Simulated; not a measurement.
Valence configurations of Lr (all share [Rn]). Calculated with a radial shooting solver on a logarithmic mesh with Libxc functionals: Dirac Kohn-Sham, LDA (Slater exchange, Perdew-Wang correlation), spin-unpolarised, spherical densities, finite nucleus; open shells are shared between the two j in proportion to 2j + 1; Fermi nuclear charge, rms radius 5.95 fm (estimated from 0.836 A^(1/3) + 0.57 fm). Energies are relative to 5f14 7s2 7p1; eigenvalues in eV.

valence               E (eV)  e(5f5/2)  e(5f7/2)  e(6d3/2)  e(6d5/2)  e(7p1/2)
5f14 6d1 7s2          -0.635   -13.012   -10.355    -1.930    -1.282         -
5f14 6d0.5 7s2 7p0.5  -0.424   -14.252   -11.593    -2.770    -2.043    -2.370
5f14 7s2 7p1           0.000   -15.622   -12.960         -         -    -2.862
5f14 7s1.5 7p1.5       2.353   -16.526   -13.863         -         -    -3.262
5f14 6d1 7s1 7p1       3.591   -14.757   -12.098    -3.255    -2.510    -2.748
5f14 7s1 7p2           4.802   -17.389   -14.725         -         -    -3.631
5f13 7s2 7p2          15.578   -23.895   -21.111         -         -    -4.151
5f12 6d2 7s2 7p1      29.737   -26.005   -23.113    -6.221    -4.981    -3.348
5f12 6d1 7s2 7p2      33.472   -29.166   -26.267    -8.446    -7.057    -4.388
5f11 6d3 7s2 7p1      50.654   -31.209   -28.202    -7.381    -5.944    -3.501

NIST lists [Rn] 5f14 7s2 7p1 as the ground configuration; this level of theory puts 5f14 6d1 7s2 lower, by 0.635 eV. The energies are those of spherical spin-averaged densities, not of single terms.

Time and hardware: 10 timed runs behind this took 0.23 to 0.27 s of wall time each (median 0.25 s), on one thread (processor not recorded).
